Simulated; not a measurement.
The francium ion Fr80+, configuration [He] 2s2 2p3.

Method: Dirac Kohn-Sham, PBE, spin-unpolarised, spherical densities, point nucleus; open shells are shared between the two j in proportion to 2j + 1; computed with a radial shooting solver on a logarithmic mesh with Libxc functionals.

Energy parts (Ry):
| part | energy |
|---|---|
| total | -26686.6264 |
| kinetic | 34022.4382 |
| electron-nucleus | -61571.1378 |
| Hartree | 1115.5759 |
| exchange-correlation | -253.5027 |

Orbitals (lengths in bohr, moments of r in powers of bohr; r(max) is where P^2 peaks; r(90%) holds 90 % of the orbital's charge):
| orbital | occ. | eigenvalue (Ry) | <1/r> | r(90%) | r(max) | <r^4> |
|---|---|---|---|---|---|---|
| 1s1/2 | 2 | -8140.582 | 111.8 | 0.0272 | 0.008929 | 2.585e-07 |
| 2s1/2 | 2 | -1983.254 | 28.76 | 0.0939 | 0.05188 | 0.00003220 |
| 2p1/2 | 1 | -1951.173 | 28.59 | 0.0813 | 0.03733 | 0.00001821 |
| 2p3/2 | 2 | -1721.780 | 22.04 | 0.0929 | 0.04531 | 0.00003080 |
| 3s1/2 | 0 | -833.2609 | 11.73 | 0.209 | 0.1376 | 0.0008141 |
| 3p1/2 | 0 | -822.6764 | 11.65 | 0.199 | 0.1261 | 0.0006495 |
| 3p3/2 | 0 | -756.7884 | 9.767 | 0.216 | 0.1396 | 0.0009127 |

The highest occupied level is 2p3/2 at -23426 eV. Summed over all electrons, <r^2> = 0.02015 bohr^2, which gives a Langevin (diamagnetic) susceptibility term of -0.016 x 10^-6 cm^3/mol. For comparison, the ionisation energy in NIST's Atomic Spectra Database is 23570 eV (theoretical). In exact Kohn-Sham theory the highest level is minus the ionisation energy, but local and semilocal functionals leave it too shallow, through self-interaction and a potential that decays too fast; potentials with the right tail come closer. The density falls to 0.001 e/bohr^3 at r = 0.26 bohr.

Beside tabulated values, note that spin-unpolarised runs miss the spin-polarisation part of the exchange energy of open shells.

Cost: the calculation behind this took 0.04 s of wall time on one thread (processor not recorded).
